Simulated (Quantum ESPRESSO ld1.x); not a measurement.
The numbers below are computed, except where a source is named.
All-electron atom: Pa51+ in [Kr] 4d4. Code: ld1.x of Quantum ESPRESSO 7.5. Model: scalar-relativistic Kohn-Sham, LDA (Slater exchange, VWN5 correlation), spin-polarised, spherical densities, point nucleus; open shells are filled with parallel spins first.

Unscreened Slater integrals over Kohn-Sham orbitals (hartree). They are taken over the spin-up orbitals.

\begin{tabular}{lr}
integral & value \\ \hline
F0(4d,4d) & 2.8704 \\
F2(4d,4d) & 1.4580 \\
F4(4d,4d) & 0.99474 \\
F0(4d,4p) & 2.8547 \\
F2(4d,4p) & 1.4555 \\
G1(4d,4p) & 1.8010 \\
G3(4d,4p) & 1.1573 \\
F0(4d,4s) & 2.9201 \\
G2(4d,4s) & 1.4514 \\
F0(4d,3d) & 3.6669 \\
F2(4d,3d) & 1.1090 \\
F4(4d,3d) & 0.56228 \\
G0(4d,3d) & 0.34891 \\
G2(4d,3d) & 0.45121 \\
G4(4d,3d) & 0.35761 \\
F0(4p,4p) & 2.8484 \\
F2(4p,4p) & 1.4767 \\
F0(4p,4s) & 2.9111 \\
G1(4p,4s) & 1.9485 \\
F0(4p,3d) & 3.6057 \\
F2(4p,3d) & 1.0494 \\
G1(4p,3d) & 0.33819 \\
G3(4p,3d) & 0.34401 \\
F0(4s,4s) & 2.9815 \\
F0(4s,3d) & 3.7258 \\
G2(4s,3d) & 0.36441 \\
F0(3d,3d) & 6.5651 \\
F2(3d,3d) & 3.3634 \\
F4(3d,3d) & 2.1683 \\
\end{tabular}

Derived for the open shells (J is the average intra-shell exchange parameter used in DFT+U). 4d: Racah B = F2/49 - 5 F4/441 = 0.01848 hartree, C = 35 F4/441 = 0.07895 hartree, C/B = 4.27, F4/F2 = 0.682, J = (F2 + F4)/14 = 0.1752 hartree.

Cost: the calculation behind this took 0.74 s of wall time on one thread (processor not recorded).
